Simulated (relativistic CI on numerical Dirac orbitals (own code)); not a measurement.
Calculated at this level of theory: Dirac-Coulomb-Breit CI, orbitals from a KLI potential per configuration, model QED (radiative potential, 1s self-energy scaled to tabulated hydrogen-like ionisation energies), unscaled Slater integrals (own radial code, finite nucleus).

CI space (outside the closed core [Kr] 4d10): 4f14.5s2.5p4, 4f14.5s.5p5, 4f14.5s2.5p3.5d, 4f14.5p6, 4f14.5s.5p4.5d, 4f14.5s2.5p3.5f, 4f13.5s2.5p5, 4f14.5s.5p4.5f, 4f14.5s2.5p3.5g, 4f14.5p5.5d, 4f14.5s2.5p3.6s, 4f14.5s.5p3.5d2, 4f14.5s.5p4.5g, 4f14.5s2.5p2.5d.5f, 4f14.5s2.5p3.6p, 4f13.5s2.5p4.5d, 4f14.5p5.6s, 4f14.5s.5p4.6s, 4f14.5s2.5p3.6d, 4f14.5s.5p3.5d.6s, 4f14.5s2.5p2.5f.6s, 4f14.5s2.5p2.5d2, 4f14.5s2.5p.5d3, 4f14.5s.5p2.5d3, 4f14.5s2.5p.5d2.5f, 4f14.5s.5p2.5d2.5f, 4f14.5p4.5d2, 4f14.5p3.5d3, 4f14.5p3.5d2.5f, 4f13.5p5.5d2, 4f14.5s2.5p2.5d.6s, 4f14.5s2.5p.5d2.6s, 4f14.5s.5p2.5d2.6s, 4f14.5s2.5p.5d.5f.6s, 4f14.5s.5p2.5d.5f.6s, 4f14.5p5.5f, 4f13.5p6.5f, 4f14.5s2.5p2.6s2, 4f14.5s2.5p.5d.6s2, 4f14.5s.5p2.5d.6s2, 4f14.5s2.5p.5f.6s2, 4f14.5s.5p2.5f.6s2. Double excitations out of closed p, d and f shells are left out; levels of such configurations are missing from the list, as are those of other unlisted configurations, and high levels can miss mixing partners. These lack a partner that the ground configuration has and come out too high: 4f13.5s2.5p4.5d, 4f14.5s2.5p3.5g, 4f14.5s.5p4.5g, 4f14.5s2.5p3.6p, 4f14.5s2.5p3.6d.

At this charge energies of transitions that change n are usually good to better than 1 %, and those within a shell (Δn = 0) to a few per cent.

Outline of the computed level scheme of Th XXV. Lowest level of each configuration: 4f14.5s2.5p4 3P_2 at 0.000 eV; 4f14.5s2.5p3.5d 3D°_2 at 94.859 eV; 4f14.5s.5p5 3P°_2 at 121.519 eV; 4f14.5s2.5p2.5d2 3F_2 at 192.405 eV; 4f14.5s.5p4.5d 5D_2 at 205.069 eV.

Some strong electric-dipole decays among the lowest 45 levels: 4f14.5s2.5p3.5d 3P°_2 → 4f14.5s2.5p4 3P_2 (1.2e+12 s⁻¹); 4f14.5s2.5p3.5d 3D°_3 → 4f14.5s2.5p4 3P_2 (1.2e+12 s⁻¹); 4f14.5s2.5p3.5d 3D°_1 → 4f14.5s2.5p4 1S_0 (1.1e+12 s⁻¹); 4f14.5s2.5p3.5d 3P°_1 → 4f14.5s2.5p4 3P_2 (1.1e+12 s⁻¹); 4f14.5s.5p5 3P°_1 → 4f14.5s2.5p4 1D_2 (7.5e+11 s⁻¹); 4f14.5s2.5p3.5d 1F°_3 → 4f14.5s2.5p4 1D_2 (4.8e+11 s⁻¹); 4f14.5s2.5p3.5d 1D°_2 → 4f14.5s2.5p4 3P_1 (4.8e+11 s⁻¹); 4f14.5s.5p5 3P°_0 → 4f14.5s2.5p4 3P_1 (4.5e+11 s⁻¹).

LS names give the leading component of a level, which can be under half, so a name can repeat, a term be missing and a line seem to break the LS rules.

Run time: the run behind this took 12 s (wall time) on one thread of Intel Xeon 6975P-C (Granite Rapids). The host was shared, so the time is rough.
